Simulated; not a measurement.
The numbers below are computed, except where a source is named.
Species: Tm V. Configuration: [Xe] 4f11. Level of theory: scalar-relativistic Kohn-Sham, B86b exchange with PBE correlation, spin-polarised, spherical densities, point nucleus; open shells are filled with parallel spins first (spin-orbit coupling, left out, can overturn this in heavy ions) (a radial shooting solver on a logarithmic mesh with Libxc functionals).

Local quantities along the radius. ELF = 1/(1 + alpha^2) is the electron localisation function; alpha = (tau - tau_W)/tau_unif compares the Pauli kinetic energy density with that of the uniform gas (summed over spins); s = |grad rho|/(2 (3 pi^2)^(1/3) rho^(4/3)) is the reduced gradient. tau is taken from the large components.

r (bohr),ELF,alpha,s
0.0009653,0.999,0.02350,0.8844
0.001267,0.999,0.02446,0.7727
0.001676,0.999,0.02622,0.6881
0.0022,0.999,0.02903,0.6298
0.002911,0.999,0.03364,0.5907
0.003821,0.998,0.04091,0.5705
0.005056,0.997,0.05350,0.5668
0.006637,0.994,0.07527,0.5802
0.008781,0.986,0.1185,0.6119
0.01153,0.959,0.2069,0.6591
0.01525,0.855,0.4121,0.7115
0.02002,0.591,0.8322,0.7157
0.02649,0.349,1.366,0.5737
0.03477,0.382,1.271,0.3507
0.046,0.623,0.7784,0.2833
0.06038,0.743,0.5874,0.3710
0.07989,0.605,0.8085,0.4828
0.1049,0.352,1.358,0.4003
0.1387,0.493,1.015,0.2142
0.1821,0.727,0.6133,0.3221
0.241,0.564,0.8787,0.5463
0.3163,0.244,1.760,0.3607
0.4185,0.596,0.8235,0.1776
0.5493,0.704,0.6481,0.3898
0.7268,0.460,1.084,0.5899
0.954,0.350,1.362,0.5389
1.262,0.580,0.8509,0.6125
1.657,0.608,0.8022,1.073
2.192,0.294,1.548,2.282
2.877,0.031,5.620,5.920
3.807,0.000,46.00,21.93

On this mesh the ELF has minima near r = 0.030, 0.10, 0.32, 0.83 bohr, which separate the shells, and maxima near 0.060 (0.74), 0.18 (0.73), 0.48 (0.71), 1.4 (0.64).

Self-consistent cycle (total energy in hartree, residual of the potential): 1: -13537.25560, 2e+01; 2: -13559.65729, 9e+00; 3: -13564.91538, 1e+00; 4: -13564.80069, 2e+00; 5: -13565.29690, 4e-02; 6: -13565.30248, 2e-02; 7: -13565.30245, 2e-02; 8: -13565.30249, 5e-03; 9: -13565.30250, 1e-04; 10: -13565.30250, 1e-05; 11: -13565.30250, 1e-05; 12: -13565.30250, 3e-06; 13: -13565.30250, 2e-08; 14: -13565.30250, 4e-10.

Time and hardware: the run behind this took 0.39 s of wall time on one thread of Arm Neoverse N1. The host was shared, so the time is rough.
